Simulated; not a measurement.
A set of 12 reactions (ligand exchange), with CCSD(T)/CBS values in kJ/mol:

```tsv
reaction	ΔE
`BCS[SiH2][SiH3]` + `CBO` → `CBO[SiH2][SiH3]` + `BCS`	-11.6
`C[B]([InH2])CF` + `C[S][AlH][OH]` → `C[S][AlH][O][InH2]` + `CBCF`	-58.9
`C[O][W]([OH])([OH])([Cl])([Cl])[O]C` + H–F → `C[O][W]([OH])([OH])([F])([Cl])[O]C` + HCl	-3.3
`[CH3][Zn][NH][AlH2]` + `CNC` → `[CH3][Zn][N](C)C` + `[NH2][AlH2]`	26.0
`C[N](C)[Zn][OH]` + HBr → `C[N](C)[Zn][Br]` + H₂O	-117.2
`C[O][Mo](=[NH])(=[NH])[F]` + `CNC` → `C[O][Mo](=[NH])(=[NH])[N](C)C` + H–F	35.3
`C[Si](F)(Cl)[GeH3]` + CH₃OH → `CO[Si](C)(F)[GeH3]` + HCl	-6.4
`[SiH3]C[SiH2][SbH2]` + H–F → `F[SiH2]C[SiH3]` + `[SbH3]`	-95.6
`C=C([SiH3])[SiH2]C` + HBr → `C[SiH2]Br` + `C=C[SiH3]`	-93.7
`[SiH3]C[BH][AlH][SiH3]` + `[AsH3]` → `[SiH3]CB[AsH2]` + `[AlH2][SiH3]`	-50.4
`BN([SiH](C)C)[SiH](C)C` + `[NH2][GaH2]` → `C[SiH](C)[NH][GaH2]` + `BN[SiH](C)C`	-11.3
`[CH3][In]([CH3])[SH]` + HI → `[CH3][In]([CH3])[I]` + H₂S	-66.9
```

Gas-phase electronic energies from the program, PBE0-D4/def2-TZVP geometries. CCSD(T)/CBS adds triple-zeta CCSD(T) − MP2 to the extrapolated MP2 energy (def2 sets, frozen cores). This one scheme is used for every species. Functionals use def2-TZVPP. B3LYP here is the variant with VWN-RPA as its local correlation; programs differ in this. Elements past krypton have def2 core potentials. For As, Br, Ga, Ge, I, In, Mo, Sb, W outer-core shells are correlated without core-valence functions, which leaves a few kJ/mol of doubt a bond. Scalar relativity is left out up to krypton. Each species was taken in one conformer, which may not be the lowest.

Give the mean, mean absolute and largest difference (level minus CCSD(T)/CBS, kJ/mol) for: LDA (SPW92), revPBE-D4, BLYP-D4, B3LYP-D4, r2SCAN0-D4, BHLYP-D4, PBE0, B3LYP, BHLYP, MP2/def2-SVP, CCSD(T)/def2-SVP, MP2/def2-TZVPP, HF/CBS(def2), MP2/CBS(def2). (An estimate is asked.)

The calculation gave: 
| level | mean | mean absolute | largest |
| --- | --- | --- | --- |
| LDA (SPW92) | 6.7 | 9.8 | 22.4 |
| revPBE-D4 | 7.5 | 9.5 | 14.1 |
| BLYP-D4 | 2.0 | 7.3 | 19.8 |
| B3LYP-D4 | 0.0 | 5.6 | 14.5 |
| r2SCAN0-D4 | 0.4 | 5.1 | 18.2 |
| BHLYP-D4 | -3.4 | 6.3 | 18.0 |
| PBE0 | 3.1 | 7.8 | 25.0 |
| B3LYP | -2.4 | 11.0 | 35.7 |
| BHLYP | -5.7 | 11.9 | 36.3 |
| MP2/def2-SVP | -2.0 | 5.6 | -15.0 |
| CCSD(T)/def2-SVP | -0.8 | 6.9 | -26.4 |
| MP2/def2-TZVPP | 0.2 | 4.4 | -14.5 |
| HF/CBS(def2) | -12.0 | 21.3 | 49.2 |
| MP2/CBS(def2) | 0.2 | 5.8 | 18.9 |

The largest T1 diagnostic in the set is 0.021, for `C[O][W]([OH])([OH])([Cl])([Cl])[O]C` (customary mark 0.02).

CCSD(T)/CBS is a level of theory with its own doubt, and the functionals carry their triple-zeta basis error, so these figures describe this set and don't rank the functionals.

Wall times of runs on species here (2 to 24 atoms): revPBE-D4/def2-TZVPP single point (43 runs), 0.15 to 17 s each on 2 to 4 threads, plus one NVIDIA H100 GPU for 7 of the runs; PBE0-D4/def2-TZVPP single point (43 runs), 0.15 to 13 s each on 2 to 4 threads, plus one NVIDIA H100 GPU for 7 of the runs; r2SCAN0-D4/def2-TZVPP single point (43 runs), 0.4 to 15 s each on 2 to 4 threads, plus one NVIDIA H100 GPU for 7 of the runs; PBE0-D4/def2-TZVP vibrational analysis (39 runs), 0.8 s to 6.3 min each on 2 to 4 threads, plus one NVIDIA H100 GPU for 4 of the runs. They ran on various AMD EPYC, Arm Neoverse and Intel Xeon processors (where recorded). Some hosts and some GPUs were shared, so the times are rough. The program was a development build.
